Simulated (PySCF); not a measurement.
# Frontier orbitals and the lowest excitations

Species: Co(CHO)(CO)4, C5HCoO5 (singlet state).
Structure used (PBE0-D3(BJ)/def2-SVP), in Å, numbered top down from 1:
```xyz
12
C5HCoO5 angstrom
Co    -0.0237   -0.0451   -0.2956
C      0.2244    0.2152    1.6625
O     -0.3224   -0.4032    2.5220
H      0.9473    1.0320    1.9276
C     -0.2314   -0.2033   -2.0817
O     -0.3653   -0.2994   -3.2066
C      1.7474   -0.2625   -0.3194
O      2.8792   -0.4031   -0.3169
C     -0.7768    1.5665   -0.1911
O     -1.2607    2.5967   -0.1149
C     -1.0348   -1.4849    0.1021
O     -1.6677   -2.3916    0.3630
```

The calculation used TDDFT B3LYP/def2-SVPD, vertical, gas phase, core orbitals frozen in the response in PySCF 2.14.0, density-fitted response routines.

Frontier orbitals with the atoms that hold most of them (Löwdin shares over 4%, at most four atoms; ? is withheld):

| orbital | ε (eV) | atoms |
| --- | --- | --- |
| HOMO-3 | -9.12 | Co1 80%, O6 4%, O12 4% |
| HOMO-2 | -7.74 | Co1 60%, C11 8%, O12 6%, C7 6% |
| HOMO-1 | -7.62 | Co1 58%, C9 8%, C7 8%, O10 6% |
| HOMO | -7.08 | ? |
| LUMO | -2.13 | ? |
| LUMO+1 | -1.70 | C5 26%, Co1 22%, O6 19%, C11 11% |
| LUMO+2 | -1.55 | Co1 37%, C5 13%, C2 10%, O6 7% |

(1) Give the leading atoms of the LUMO.

(2) Which atoms hold the HOMO, and with what shares?

(3) The HOMO–LUMO gap is 4.94 eV. Where does the response calculation put the lowest singlet, and from which orbitals?

(4) One configuration dominates each of S1, S2, S5 and S6. Which, and how do the shares of the two leading atoms of either orbital change from the occupied to the empty one?

Results:

(1) C2 (bonded to Co, O and H) 20%; Co1 (bonded to 5 C) 16%; O3 (bonded to C) 15%; C9 (bonded to Co and O) 11%. By element: carbon 30% or more, cobalt 16%, oxygen 15% or more.

(2) O3 (bonded to C) 43%; Co1 (bonded to 5 C) 20%; C2 (bonded to Co, O and H) 17%; H4 (bonded to C) 9%.

(3) S1 is at 3.44 eV (f = 0.0013), 1.50 eV below the gap, made of HOMO→LUMO (93%). 

(4) 
- S1 (3.44 eV, f 0.0013), HOMO→LUMO (93%): O3 43% → 15%, Co1 20% → 16%, C2 17% → 20%; the Löwdin share of cobalt is 20% in HOMO and 16% in LUMO
- S2 (3.91 eV, f 0.0003), HOMO-1→LUMO (86%): Co1 58% → 16%, C9 8% → 11%, C2 at most 7% → 20%; the Löwdin share of cobalt is 58% in HOMO-1 and 16% in LUMO
- S5 (4.14 eV, f 0.0027), HOMO-2→LUMO (88%): Co1 60% → 16%, C11 8% → at most 11%, C2 at most 6% → 20%; the Löwdin share of cobalt is 60% in HOMO-2 and 16% in LUMO
- S6 (4.29 eV, f 0.0069), HOMO→LUMO+1 (85%): O3 43% → at most 11%, Co1 20% → 22%, C5 at most 9% → 26%; the Löwdin share of cobalt is 20% in HOMO and 22% in LUMO+1

Löwdin shares depend on the basis, the more so with diffuse functions.

Time and hardware: the TDDFT B3LYP/def2-SVPD run behind this (12 atoms in its input) needed 1.8 min on one thread of Arm Neoverse V1, with a peak memory of 1.3 GiB. The host was shared with other jobs.
